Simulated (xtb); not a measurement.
Relaxation of [F5OSi2]+ (intended: bonds 5 F–Si, 2 O–Si; every atom displaced at random, sigma 0.20 A). Method: GFN2-xTB in xtb 6.7.1.

```bash
xtb start.xyz --gfn 2 --chrg 1 --uhf 0 --ohess vtight --cycles 600 --iterations 500
```

```xyz
8

F      1.354913     1.832466    -2.577185
Si    -0.221948     1.084018    -1.188259
F     -1.252036     1.713745    -2.082653
O     -0.108193     0.221410     0.112689
Si     0.292284    -0.970655     1.119378
F     -0.621868    -0.327130     2.411260
F      1.563601    -1.316381     1.389286
F     -1.006567    -2.237433     0.815365
```

Output:

```
   -------------------------------------------------
          |                Calculation Setup                |
           -------------------------------------------------

          program call               : xtb start.xyz --gfn 2 --chrg 1 --uhf 0 --ohess vtight --cycles 600 --iterations 500
          coordinate file            : start.xyz


           -------------------------------------------------
          |                 G F N 2 - x T B                 |
           -------------------------------------------------

        Reference                      10.1021/acs.jctc.8b01176
      * Hamiltonian:
        H0-scaling (s, p, d)           1.850000    2.230000    2.230000
        zeta-weighting                 0.500000
      * Dispersion:
        s8                             2.700000
        a1                             0.520000
        a2                             5.000000
        s9                             5.000000
      * Repulsion:
        kExp                           1.500000    1.000000
        rExp                           1.000000
      * Coulomb:
        alpha                          2.000000
        third order                    shell-resolved
        anisotropic                    true
        a3                             3.000000
        a5                             4.000000
        cn-shift                       1.200000
        cn-exp                         4.000000
        max-rad                        5.000000


          ...................................................
          :                      SETUP                      :
          :.................................................:
          :  # basis functions                  44          :
          :  # atomic orbitals                  42          :
          :  # shells                           18          :
          :  # electrons                        48          :
          :  max. iterations                   500          :
          :  Hamiltonian                  GFN2-xTB          :
          :  restarted?                      false          :
          :  GBSA solvation                  false          :
          :  PC potential                    false          :
          :  electronic temp.          300.0000000     K    :
          :  accuracy                    1.0000000          :
          :  -> integral cutoff          0.2500000E+02      :
          :  -> integral neglect         0.1000000E-07      :
          :  -> SCF convergence          0.1000000E-05 Eh   :
          :  -> wf. convergence          0.1000000E-03 e    :
          :  Broyden damping             0.4000000          :
          :  net charge                          1          :
          :  unpaired electrons                  0          :
          ...................................................

 iter      E             dE          RMSdq      gap      omega  full diag
   1    -30.7974489 -0.307974E+02  0.132E+01    4.33       0.0  T
   2    -30.9081201 -0.110671E+00  0.996E+00    1.30       1.0  T
   3    -30.9475434 -0.394233E-01  0.588E+00    2.42       1.0  T
   4    -30.9533220 -0.577855E-02  0.452E+00    1.49       1.0  T
   5    -31.0239342 -0.706122E-01  0.136E+00    2.31       1.0  T
   6    -31.0219978  0.193637E-02  0.115E+00    2.21       1.0  T
   7    -31.0269647 -0.496688E-02  0.408E-01    2.19       1.0  T
   8    -31.0274314 -0.466708E-03  0.220E-01    2.33       1.0  T
   9    -31.0275779 -0.146549E-03  0.488E-02    2.31       1.0  T
  10    -31.0275861 -0.820359E-05  0.125E-02    2.30       2.8  T
  11    -31.0275863 -0.128804E-06  0.515E-03    2.30       6.9  T
  12    -31.0275863 -0.144810E-07  0.156E-03    2.29      22.6  T
  13    -31.0275863 -0.979186E-08  0.390E-04    2.29      90.7  T
  14    -31.0275863 -0.375376E-09  0.155E-04    2.29     227.4  T

   *** convergence criteria satisfied after 14 iterations ***

         #    Occupation            Energy/Eh            Energy/eV
      -------------------------------------------------------------
         1        2.0000           -1.2030555             -32.7368
       ...           ...                  ...                  ...
        18        2.0000           -0.7094962             -19.3064
        19        2.0000           -0.7016412             -19.0926
        20        2.0000           -0.6989926             -19.0206
        21        2.0000           -0.6910809             -18.8053
        22        2.0000           -0.6901724             -18.7805
        23        2.0000           -0.6829753             -18.5847
        24        2.0000           -0.6783674             -18.4593 (HOMO)
        25                         -0.5940351             -16.1645 (LUMO)
        26                         -0.5577036             -15.1759
        27                         -0.4851909             -13.2027
        28                         -0.4154766             -11.3057
        29                         -0.3784009             -10.2968
[...]
     4   8 O    2.630 --     2 Si   1.644     5 Si   0.740
     5  14 Si   4.522 --     7 F    1.255     6 F    1.254     8 F    1.249
                             4 O    0.740
     6   9 F    1.409 --     5 Si   1.254
     7   9 F    1.409 --     5 Si   1.255
     8   9 F    1.404 --     5 Si   1.249
 ---------------------------------------------------------------------------

Topologies differ in total number of bonds
Writing topology from bond orders to xtbtopo.mol

molecular dipole:
                 x           y           z       tot (Debye)
 q only:       -0.039       0.794      -0.947
   full:       -0.053       1.016      -1.199       3.997
molecular quadrupole (traceless):
                xx          xy          yy          xz          yz          zz
 q only:       -5.695      -0.396       1.210       0.499      -8.239       4.484
  q+dip:       -6.155      -0.231       1.620       0.618      -7.609       4.534
   full:       -8.334       0.244       3.090       1.013      -6.889       5.244

           -------------------------------------------------
          |                Geometry Summary                 |
           -------------------------------------------------

      molecular mass/u    :      167.1624181
   center of mass at/Å    :       -0.0004595       0.0057678      -0.0073126
  moments of inertia/u·Å² :        0.1936726E+03   0.6619743E+03   0.7254794E+03
rotational constants/cm⁻¹ :        0.8704191E-01   0.2546569E-01   0.2323654E-01

 * 7 selected distances

     #   Z          #   Z                                           value/Å
     1   9 F        2  14 Si                                      1.5425090
     2  14 Si       3   9 F                                       1.5425529
     2  14 Si       4   8 O                                       1.5324634 (min)
     4   8 O        5  14 Si                                      1.7012715 (max)
     5  14 Si       6   9 F                                       1.5523982
     5  14 Si       7   9 F                                       1.5522970
Molecule has no symmetry elements
It seems to be the C1 point group
     5  14 Si       8   9 F                                       1.5532734

 * 2 distinct bonds (by element types)

   Z      Z             #   av. dist./Å        max./Å        min./Å
   8 O   14 Si          2     1.6168674     1.7012715     1.5324634
   9 F   14 Si          5     1.5486061     1.5532734     1.5425090

           -------------------------------------------------
          |               Frequency Printout                |
           -------------------------------------------------
 projected vibrational frequencies (cm⁻¹)
eigval :       -0.00    -0.00     0.00     0.00     0.00     0.00
eigval :       -2.85    39.02    53.01   153.19   170.62   175.06
eigval :      202.28   250.19   256.31   283.71   321.50   467.59
eigval :      853.03   930.20  1092.41  1094.89  1133.97  1343.14
 reduced masses (amu)
   1: 21.06   2: 20.84   3: 20.87   4: 21.58   5: 20.80   6: 21.01   7: 19.00   8: 18.29
   9: 18.21  10: 19.91  11: 19.16  12: 19.07  13: 20.61  14: 22.67  15: 21.52  16: 18.83
  17: 21.96  18: 25.36  19: 20.12  20: 19.46  21: 23.48  22: 23.48  23: 23.45  24: 20.76
 IR intensities (km·mol⁻¹)
   1:  2.69   2:  4.51   3:  4.27   4:  5.87   5:  0.38   6:  1.69   7:  0.00   8:  0.31
   9:  1.03  10: 12.61  11:  9.31  12: 15.04  13:  0.06  14:  5.02  15:161.69  16:117.35
  17:173.81  18:119.73  19:121.12  20:  1.39  21:237.94  22:240.82  23:302.00  24:644.71
 Raman intensities (Ä⁴*amu⁻¹)
   1:  0.00   2:  0.00   3:  0.00   4:  0.00   5:  0.00   6:  0.00   7:  0.00   8:  0.00
   9:  0.00  10:  0.00  11:  0.00  12:  0.00  13:  0.00  14:  0.00  15:  0.00  16:  0.00
  17:  0.00  18:  0.00  19:  0.00  20:  0.00  21:  0.00  22:  0.00  23:  0.00  24:  0.00
 output can be read by thermo (or use thermo option).
 writing <g98.out> molden fake output.
 recommended (thermochemical) frequency scaling factor: 1.0
           -------------------------------------------------
          |             Thermodynamic Functions             |
           -------------------------------------------------

c1  symmetry found (for desy threshold:  0.10E+00) used in thermo
 inverting freq            1   2.8487502675835459

          ...................................................
          :                      SETUP                      :
          :.................................................:
          :  # frequencies                          18      :
          :  # imaginary freq.                       0      :
          :  linear?                             false      :
          :  only rotor calc.                    false      :
          :  symmetry                               c1      :
          :  rotational number                       1      :
          :  scaling factor                  1.0000000      :
          :  rotor cutoff                   50.0000000 cm⁻¹ :
          :  imag. cutoff                  -20.0000000 cm⁻¹ :
          :.................................................:

    mode    ω/cm⁻¹     T·S(HO)/kcal·mol⁻¹    T·S(FR)/kcal·mol⁻¹   T·S(vib)
   ------------------------------------------------------------------------
       1      2.85    -3.13242 (  0.00%)    -1.90202 (100.00%)    -1.90203
       2     39.02    -1.58261 ( 27.06%)    -1.12974 ( 72.94%)    -1.25229
       3     53.01    -1.40180 ( 55.83%)    -1.03903 ( 44.17%)    -1.24155
       4    153.19    -0.78481 ( 98.88%)    -0.72481 (  1.12%)    -0.78414
       5    170.62    -0.72410 ( 99.27%)    -0.69288 (  0.73%)    -0.72387
       6    175.06    -0.70973 ( 99.34%)    -0.68527 (  0.66%)    -0.70956
       7    202.28    -0.62978 ( 99.63%)    -0.64247 (  0.37%)    -0.62983
       8    250.19    -0.51557 ( 99.84%)    -0.57950 (  0.16%)    -0.51567
       9    256.31    -0.50292 ( 99.86%)    -0.57235 (  0.14%)    -0.50302
      10    283.71    -0.45055 ( 99.90%)    -0.54226 (  0.10%)    -0.45064
   ------------------------------------------------------------------------

   temp. (K)  partition function   enthalpy   heat capacity  entropy
                                   cal/mol     cal/K/mol   cal/K/mol   J/K/mol
 298.15  VIB  0.724E+05             4562.914     21.407     31.767
         ROT  0.737E+06              888.752      2.981     29.829
         INT  0.533E+11             5451.666     24.388     61.596
         TR   0.209E+28             1481.254      4.968     41.231
         TOT                        6932.9203    29.3564   102.8268   430.2274

       T/K    H(0)-H(T)+PV         H(T)/Eh          T*S/Eh         G(T)/Eh
   ------------------------------------------------------------------------
    298.15    0.110483E-01    0.311485E-01    0.488563E-01   -0.177078E-01
   ------------------------------------------------------------------------

         :::::::::::::::::::::::::::::::::::::::::::::::::::::
         ::                  THERMODYNAMIC                  ::
         :::::::::::::::::::::::::::::::::::::::::::::::::::::
         :: total free energy         -31.092047892147 Eh   ::
         ::.................................................::
         :: total energy              -31.074340083637 Eh   ::
         :: zero point energy           0.020100222768 Eh   ::
         :: G(RRHO) w/o ZPVE           -0.037808031279 Eh   ::
         :: G(RRHO) contrib.           -0.017707808511 Eh   ::
         :::::::::::::::::::::::::::::::::::::::::::::::::::::

optimized geometry written to: xtbopt.xyz


           -------------------------------------------------
          | TOTAL ENERGY              -31.074340083637 Eh   |
          | TOTAL ENTHALPY            -31.043191549157 Eh   |
          | TOTAL FREE ENERGY         -31.092047892147 Eh   |
          | GRADIENT NORM               0.000345707021 Eh/α |
          | HOMO-LUMO GAP               6.058912050745 eV   |
           -------------------------------------------------
```

xtb reports convergence, with a final gradient norm of 0.00035 Eh/bohr and no imaginary mode beyond its −20 cm⁻¹ cutoff (the lowest mode, at −2.85 cm⁻¹, is nearly flat).
